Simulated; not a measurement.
Consider the substitution at a C–C bond: `BCC(C)O` + `NC=O` → `CC(O)NC=O` + `BC`.

Calculated with an electronic-structure code (gas phase, PBE0-D4/def2-TZVP geometries, no zero-point term in ΔE). CBS: MP2 limit from def2 TZ/QZ plus the TZ coupled-cluster correction, frozen cores. This one scheme is used for every species. Functionals use def2-TZVPP. One conformer a species, not always the lowest.

```
             level  ΔE (eV)
               PBE     0.02
              PBE0     0.02
     HF/def2-TZVPP     0.01
SCS-MP2/def2-TZVPP     0.04
    MP2/def2-QZVPP     0.06
SCS-MP2/def2-QZVPP     0.05
      HF/CBS(def2)     0.01
     MP2/CBS(def2)     0.07
```

Q: What does CCSD(T)/CBS give? (An estimate is asked.)

A: the program gave: +0.05 eV. The listed levels differ from it by -0.03, -0.03, -0.04, -0.01, 0.01, 0.00, -0.04, 0.02 eV.

Largest T1 diagnostic among the species: 0.016.

CCSD(T)/CBS has its own doubt, a few kJ/mol and more with outer-core shells, so smaller differences from it don't rank the levels.

Wall times of runs on species here (6 to 14 atoms): PBE0-D4/def2-TZVPP single point (4 runs), 0.3 to 2.6 s each; CCSD(T)/def2-TZVPP single point (4 runs), 1.8 s to 2.8 min each. They ran on 2 to 4 threads of various AMD EPYC and Intel Xeon processors (where recorded). Some hosts were shared, and the program was a development build.
